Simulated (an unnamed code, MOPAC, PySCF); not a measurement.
Species: 2,2-difluorooxete, C3H2F2O, net charge 0, singlet state. SMILES: FC1(F)C=CO1
Geometry from a B3LYP-D3(BJ)/def2-TZVP (unnamed code) optimisation:
```xyz
8

F     -1.2427     0.4578    -0.8436
C     -0.3406     0.0812     0.0691
F     -1.0124    -0.2870     1.1654
C      0.9102     0.9143     0.2346
C      1.5609    -0.1447    -0.2326
O      0.4777    -1.0108    -0.4295
H      1.1268     1.9077     0.5781
H      2.5640    -0.4637    -0.4658
```

Unscaled harmonic wavenumbers (cm⁻¹) in rising order, each level at the stationary point that it reaches from this structure (no distance between atoms moves by over 0.3 Å); the order of modes can differ between levels, and a negative number is imaginary. B3LYP-D3(BJ)/def2-TZVP (PySCF, at the structure above): 239, 354, 473, 512, 634, 699, 741, 834, 927, 986, 1078, 1098, 1181, 1280, 1321, 1636, 3253, 3307.

PM3 (MOPAC): 235, 293, 405, 468, 537, 785, 796, 914, 932, 993, 997, 1127, 1286, 1555, 1600, 1756, 3154, 3238. Zero-point energy 30.1 against 29.4 kcal/mol; where all levels lie over 400 cm⁻¹, the wavenumbers are on average 1.026 times those of B3LYP-D3(BJ)/def2-TZVP.

HF/3-21G (unnamed code): 252, 371, 490, 526, 675, 785, 929, 931, 1047, 1107, 1107, 1213, 1407, 1418, 1479, 1761, 3495, 3536. Zero-point energy 32.2 against 29.4 kcal/mol; where all levels lie over 400 cm⁻¹, the wavenumbers are on average 1.103 times those of B3LYP-D3(BJ)/def2-TZVP.

B3LYP/6-31G* (unnamed code): 235, 349, 471, 509, 634, 690, 744, 847, 916, 990, 1087, 1106, 1239, 1302, 1346, 1653, 3274, 3327. Zero-point energy 29.6 against 29.4 kcal/mol; where all levels lie over 400 cm⁻¹, the wavenumbers are on average 1.007 times those of B3LYP-D3(BJ)/def2-TZVP.
